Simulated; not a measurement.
Reactions of C$_{2}$H$_{7}$GaOSi, SMILES `O[C]([GaH2])=C[SiH3]`.

Computed with an electronic-structure code on PBE0-D4/def2-TZVP structures; ΔE is electronic, products minus reactants. CCSD(T)/CBS is the MP2 limit (def2-TZVPP, def2-QZVPP) plus CCSD(T) − MP2 in def2-TZVPP, frozen cores. This one scheme is used for every species, atoms too. For atomizations the MP2-based limit and the directly extrapolated one differ by several kJ/mol either way, and by 10 to 25 for some Ge, Se and Sn compounds, so smaller differences from it don't rank the levels. Double bonds are as drawn, so ΔE can hold a change between cis and trans. Functionals use def2-TZVPP. B3LYP here is the variant with VWN-RPA as its local correlation; programs differ in this. Open shells (•) are unrestricted, without spin–orbit coupling. Spin–orbit coupling would lower the free atoms: a little for C, O, Si; clearly for Ga. Bonds to Ga are less sure, by a few kJ/mol each and by 10 to 20 or more in all where they break to atoms, as the def2 sets lack core-valence functions. Scalar relativity is left out up to krypton. Each species was taken in one conformer, which may not be the lowest. Close contacts that the SMILES don't draw, and that count in the energies: Ga···S 2.53 Å in `S[PH][GaH2]`.

| reaction | MP2/CBS(def2) (kJ/mol) | B2PLYP (kJ/mol) | B3LYP-D4 (kJ/mol) |
| --- | --- | --- | --- |
| `O/[C]([GaH2])=C/[SiH3]` + ethylmethylamine → `CC[N](C)[GaH2]` + `O/C=C/[SiH3]` | -78 | -74 | -72 |
| `O/[C]([GaH2])=C/[SiH3]` → 2 C• + Ga• + 7 H• + O• + Si• | 4078 | 3969 | 4010 |
| `O/[C]([GaH2])=C/[SiH3]` + `F[SiH]1[CH2][AlH]1` → `F[Si]1([SiH3])[CH2][AlH]1` + `C=[C](O)[GaH2]` | -2 | -7 | -9 |
| `O/[C]([GaH2])=C/[SiH3]` + `N=CO` → `O/C=[N]/[GaH2]` + `O/C=C/[SiH3]` | -58 | -65 | -59 |
| `O/[C]([GaH2])=C/[SiH3]` + H₂O → `OC(O)=C[SiH3]` + `[GaH3]` | 37 | 14 | 16 |
| `O/[C]([GaH2])=C/[SiH3]` → `C=[C](O)[GaH2]` + `[SiH2]` | 257 | 229 | 232 |
| `O/[C]([GaH2])=C/[SiH3]` → `C[CH2][Ga]1[O][SiH2]1` | -219 | -201 | -188 |
| `O/[C]([GaH2])=C/[SiH3]` + `C/C=N/C` → `C/N=C(\C)[SiH3]` + `C=[C](O)[GaH2]` | 26 | 28 | 27 |
| `O/[C]([GaH2])=C/[SiH3]` + silanol → `[SiH3][GaH2]` + `OC(O)=C[SiH3]` | 105 | 86 | 81 |
| `O/[C]([GaH2])=C/[SiH3]` + `PS` → `S[PH][GaH2]` + `O/C=C/[SiH3]` | -84 | -80 | -76 |

(1) Give the CCSD(T)/CBS values in the same order. (Best estimate.)

Largest T1 diagnostic: 0.016, for `O/C=[N]/[GaH2]`.

## Answers

(1) The program gave: -74, 4031, -7, -54, 32, 236, -204, 25, 94, -81 kJ/mol.

Wall times of runs on species here (3 to 15 atoms): PBE0-D4/def2-TZVPP single point (20 runs), 0.2 to 5.5 s each on 2 to 4 threads; B3LYP-D4/def2-TZVPP single point (20 runs), 0.25 to 8 s each on 2 to 4 threads; PBE0-D4/def2-TZVP relaxation (20 runs), 0.8 to 89 s each on 2 to 4 threads; CCSD(T)/def2-QZVPP single point (5 runs), 1.4 s to 9.2 min each on 2 threads; CCSD(T)/def2-TZVPP single point (20 runs), 0.3 s to 6.7 min each on 2 to 4 threads; PBE0-D4/def2-TZVP vibrational analysis (17 runs), 0.8 s to 3.1 min each on 2 to 4 threads. They ran on various AMD EPYC, Arm Neoverse and Intel Xeon processors (where recorded). Some hosts were shared, and the program was a development build.
